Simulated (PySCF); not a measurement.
## Löwdin shares of the frontier orbitals

Compound: C₂H₁₀FNSi₂.
Structure used (GFN2-xTB), in Å, numbered top down from 1:
```xyz
16
C2H10FNSi2 angstrom
C     -0.811    0.150   -1.391
N     -0.742    0.072    0.046
C     -2.048    0.108    0.660
Si     0.618   -0.591    0.859
F      0.428   -0.060    2.378
Si     2.560    0.236   -0.038
H     -1.350   -0.707   -1.814
H     -1.338    1.062   -1.688
H      0.191    0.170   -1.812
H     -1.943    0.096    1.741
H     -2.568    1.025    0.368
H     -2.662   -0.747    0.355
H      0.534   -2.041    1.102
H      2.986   -0.576   -1.184
H      2.481    1.617   -0.525
H      3.656    0.196    0.933
```

Method: TDDFT CAM-B3LYP/def2-SVPD, vertical, gas phase, core orbitals frozen in the response in PySCF.

Kohn–Sham orbitals with the atoms that hold most of them (Löwdin shares over 4%, at most four atoms; ? is withheld):

```tsv
orbital	ε (eV)	atoms
LUMO+2	1.20	Si6 37%, Si4 11%, C1 8%, H14 8%
LUMO+1	0.94	Si6 28%, Si4 25%, H15 10%, H13 10%
LUMO	0.66	?
HOMO	-7.97	N2 53%, C1 8%, Si4 8%, C3 8%
HOMO-1	-10.02	?
HOMO-2	-11.18	Si6 24%, H15 15%, Si4 11%, H14 11%
HOMO-3	-11.35	Si6 41%, H16 29%, H14 15%, H15 4%
```

Task: Which atoms hold the LUMO, and with what shares?

Result: Si4 (bonded to F, N, Si and H) 29%; Si6 (bonded to Si and 3 H) 25%; H13 (bonded to Si) 8%; F5 (bonded to Si) 7%. By element: silicon 54%, hydrogen 8% or more, fluorine 7%.

Task: Which atoms hold the HOMO-1, and with what shares?

Result: Si6 (bonded to Si and 3 H) 29%; Si4 (bonded to F, N, Si and H) 26%; F5 (bonded to Si) 10%; N2 (bonded to 2 C and Si) 8%. By element: silicon 55%, fluorine 10%, nitrogen 8%.

Task: How does S1 compare with the orbital gap of 8.62 eV?

Result: S1 is at 5.39 eV (f = 0.014), 3.23 eV below the gap, made of HOMO→LUMO (92%). 

Task: Give energy, strength and leading configuration of S1, S2 and S5, and follow the Löwdin shares of the leading atoms from the occupied to the empty orbital.

Result: 
- S1 (5.39 eV, f 0.014), HOMO→LUMO (92%): N2 53% → at most 7%, C1 8% → at most 7%, Si4 8% → 29%, Si6 at most 9% → 25%
- S2 (5.80 eV, f 0.013), HOMO→LUMO+1 (87%): N2 53% → at most 10%, C1 8% → at most 10%, Si6 at most 9% → 28%, Si4 8% → 25%
- S5 (7.20 eV, f 0.103), HOMO-1→LUMO (72%): Si6 29% → 25%, Si4 26% → 29%

Hardware: one thread of an Arm Neoverse N1 (shared host). Cost: 79 s of wall time, 0.96 GiB resident at most.

One conformer stands for the species.

Without π bonds the low states are Rydberg-like; a valence basis with one diffuse set may place them up to an eV too high.
